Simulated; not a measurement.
Geometry optimisation, RKS LDA/6-31G* in the program.

Input file:

```yaml
crystal:
  periodic: [false, false, false]
  atoms:
    - { symbol: C, position_ang: [-1.6293, 1.772, 0.6288] }
    - { symbol: B, position_ang: [-0.3912, 1.1142, 0.0154] }
    - { symbol: Si, position_ang: [0.1927, -0.5767, 0.7204] }
    - { symbol: P, position_ang: [0.2614, -2.1027, -0.8657] }
    - { symbol: "N", position_ang: [1.6235, -1.4915, -1.7682] }
    - { symbol: H, position_ang: [-2.553, 1.1607, 0.4992] }
    - { symbol: H, position_ang: [-1.8438, 2.7697, 0.0822] }
    - { symbol: H, position_ang: [-1.4784, 2.0483, 1.6871] }
    - { symbol: H, position_ang: [0.2045, 1.6387, -0.8332] }
    - { symbol: H, position_ang: [1.5968, -0.4265, 1.2722] }
    - { symbol: H, position_ang: [-0.6738, -0.9927, 1.8504] }
    - { symbol: H, position_ang: [0.9676, -3.075, -0.0754] }
    - { symbol: H, position_ang: [2.3427, -2.20071, -1.69422] }
    - { symbol: H, position_ang: [1.33141, -1.49808, -2.78415] }
basis:
  gaussian: { orbitals: "6-31G*" }
hamiltonian:
  xc: lda
relax:
  f_tol: 0.015
  max_steps: 40
```

Command:

```bash
$ dft run input.yaml --threads 2 --pin off --max-ram 3072MiB --backend cpu --events-out ev --progress --plain --runs-dir out
```

**Question.** Where does it end, and by what steps?

**Answer.** It did not converge within its limit. The force dipped under the threshold on the way, but the program's further checks kept it going. After 39 steps the energy has fallen by 0.506 eV; H9 moved furthest, 0.91 Å.

```csv
step,energy less start (eV),largest force component (eV/Å),accepted
0,0.0000,2.170,yes
2,-0.3536,1.097,yes
4,-0.4599,1.086,yes
6,-0.4786,0.222,yes
8,-0.4830,0.032,yes
10,-0.4855,0.108,yes
12,-0.4904,0.281,yes
14,-0.4985,0.145,yes
16,-0.5019,0.085,yes
18,-0.5034,0.077,yes
20,-0.5042,0.017,yes
22,-0.5044,0.016,yes
24,-0.5045,0.020,yes
26,-0.5046,0.023,yes
28,-0.5048,0.026,yes
30,-0.5050,0.009,yes
32,-0.5051,0.020,yes
34,-0.5051,0.081,no
36,-0.5057,0.088,yes
38,-0.5065,0.033,yes
39,-0.5065,0.033,yes
```

```xyz
14
Properties=species:S:1:pos:R:3
C -1.647 1.646 0.361
B -0.156 1.249 0.276
Si 0.448 -0.559 0.882
P -0.002 -1.964 -0.838
N 1.262 -1.455 -1.893
H -2.373 0.824 0.494
H -1.988 2.338 -0.430
H -1.683 2.247 1.304
H 0.643 2.053 -0.151
H 1.902 -0.679 1.272
H -0.377 -1.091 2.030
H 0.519 -3.141 -0.157
H 2.231 -1.514 -1.567
H 1.172 -1.815 -2.847
```

The run took 47 s on 2 threads of Intel(R) Xeon(R) Platinum 8488C (Sapphire Rapids), on a shared host, peak memory 0.2 GiB.
